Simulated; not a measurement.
Values are calculated unless marked as measured or tabulated.
Db III, configuration [Rn] 5f14 6d2 7s1.

Level of theory: Dirac Kohn-Sham, BLYP, spin-unpolarised, spherical densities, finite nucleus; open shells are shared between the two j in proportion to 2j + 1; Fermi nuclear charge, rms radius 5.96 fm (estimated from 0.836 A^(1/3) + 0.57 fm) (a radial shooting solver on a logarithmic mesh with Libxc functionals).

Energy parts (hartree):
part                        energy
total                  -39719.8982
kinetic                 53125.8845
electron-nucleus      -106637.4490
Hartree                 14409.9170
exchange-correlation     -618.2507

Orbitals (lengths in bohr, moments of r in powers of bohr; <r^-3> diverges for s and p1/2):
orbital  occ.  eigenvalue (hartree)      <r^2>  <r^-3>  small-component weight
1s1/2       2             -5920.473  0.0001759       -                1.75e-01
2s1/2       2             -1167.004   0.002528       -                4.24e-02
2p1/2       2             -1133.224   0.001673       -                4.28e-02
2p3/2       4             -854.9173   0.002824   57780                3.39e-02
3s1/2       2             -307.0485    0.01652       -                1.48e-02
3p1/2       2             -290.9458    0.01457       -                1.49e-02
3p3/2       4             -224.6598    0.02056   15220                1.22e-02
3d3/2       4             -199.3923    0.01516    2744                1.21e-02
3d5/2       6             -187.1917    0.01671    1929                1.15e-02
4s1/2       2             -84.61074    0.07478       -                5.65e-03
4p1/2       2             -76.93627    0.07317       -                5.57e-03
4p3/2       4             -58.55370    0.09803    4315                4.54e-03
4d3/2       4             -46.51579    0.09432   751.3                4.32e-03
4d5/2       6             -43.35856     0.1017   510.9                4.09e-03
4f5/2       6             -27.50264    0.08960   135.6                3.74e-03
4f7/2       8             -26.60101    0.09291   124.3                3.65e-03
5s1/2       2             -20.74409     0.2982       -                2.04e-03
5p1/2       2             -17.45827     0.3138       -                1.94e-03
5p3/2       4             -12.48416     0.4205    1159                1.53e-03
5d3/2       4              -7.68700     0.4942   176.6                1.30e-03
5d5/2       6              -6.96244     0.5360   117.4                1.21e-03
6s1/2       2              -3.69092      1.383       -                5.23e-04
6p1/2       2              -2.64547      1.666       -                4.33e-04
6p3/2       4              -1.80634      2.457   180.1                2.92e-04
5f5/2       6              -1.54948     0.9381   19.34                7.47e-04
5f7/2       8              -1.42674     0.9970   17.21                7.11e-04
7s1/2       1              -0.75932      8.579       -                8.30e-05
6d3/2     0.8              -0.71609      5.099   13.85                1.37e-04
6d5/2     1.2              -0.66165      5.745   8.612                1.20e-04
7p1/2       0              -0.54886      11.98       -                5.91e-05
7p3/2       0              -0.44910      16.57   23.11                4.48e-05

The highest occupied level is 6d5/2 at -18.004 eV. For comparison, the ionisation energy in NIST's Atomic Spectra Database is 23 eV (theoretical). In exact Kohn-Sham theory the highest level is minus the ionisation energy, but local and semilocal functionals leave it too shallow, through self-interaction and a potential that decays too fast; potentials with the right tail come closer.

Beside tabulated values, note that spin-unpolarised runs miss the spin-polarisation part of the exchange energy of open shells.

The calculation behind this took 0.25 s (wall time) on one thread (processor not recorded).
